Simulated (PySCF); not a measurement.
Computed data sheet: `c1cc(N=C)ccc1Br`

Species: C₇H₆BrN.
Atom-mapped SMILES: `[CH2:1]=[N:2][c:3]1[cH:4][cH:5][c:6]([Br:7])[cH:8][cH:9]1` (hydrogens: H10, H11 on C1; H12 on C4; H13 on C5; H14 on C8; H15 on C9)

Some functional groups and rings: imine, benzene ring and C–Br bond.

PBE0-D3(BJ)/def2-SVP geometry optimisation, gas phase (PySCF):

- Point group: C1
- Rotational constants A, B, C: 4.996, 0.476, 0.439 GHz

B3LYP/def2-SVPD ground state and vertical TDDFT (core frozen in the response) (PySCF):

- Dipole moment: 2.12 D
- HOMO energy: -6.52 eV
- LUMO energy: -1.73 eV
- HOMO–LUMO gap: 4.79 eV
- Lowest singlet excitation: 4.06 eV (305 nm, f = 0.152)
- Strongest line among the 6 lowest singlet transitions: S1 at 4.06 eV (305 nm, f = 0.152)
- Static isotropic polarisability: 118.1 au
- Electronic spatial extent ⟨r²⟩ about the centre of nuclear charge: 2248 bohr²

Monoisotopic mass from the formula: 182.9684 u.

The largest Löwdin shares of the HOMO are 0.21 on Br7, 0.16 on N2, 0.15 on C6 and 0.13 on C3. S1 lies 0.73 eV below the HOMO–LUMO gap; its leading configuration is HOMO→LUMO, weight 0.82. The principal polarisabilities are 68.6, 104.7 and 181.1 au; their mean is the isotropic value. The largest Löwdin shares of the LUMO are 0.28 on C1, 0.22 on N2, 0.09 on C6 and 0.08 on C3. In wavenumbers S1 is 32800 cm⁻¹ (1 eV = 8065.54 cm⁻¹). The rotational constants make it an asymmetric top with κ = (2B − A − C)/(A − C) = -0.98, nearer the prolate limit (−1). With B = h/(8π²I), that is 505.379 GHz u Å² over I, the principal moments of inertia are 101.2, 1061.0 and 1151.1 u Å² (most abundant isotopes).

The calculation is non-relativistic and has no spin–orbit coupling, an omission that weighs most on bromine.

Shape of the structure used: `[CH2:1]=[N:2][c:3]1[cH:4][cH:5][c:6]([Br:7])[cH:8][cH:9]1`: C1–N2–C3–C4 43°.

One conformer stands for the species.

Wall time of the runs with 15 atoms in the input: TDDFT B3LYP/def2-SVPD, 46 s; PBE0-D3(BJ)/def2-SVP geometry optimisation, 89 s. They ran on one thread of Intel Xeon 6975P-C. The times give a sense of scale, and aren't a controlled comparison. The hosts were shared with other jobs.
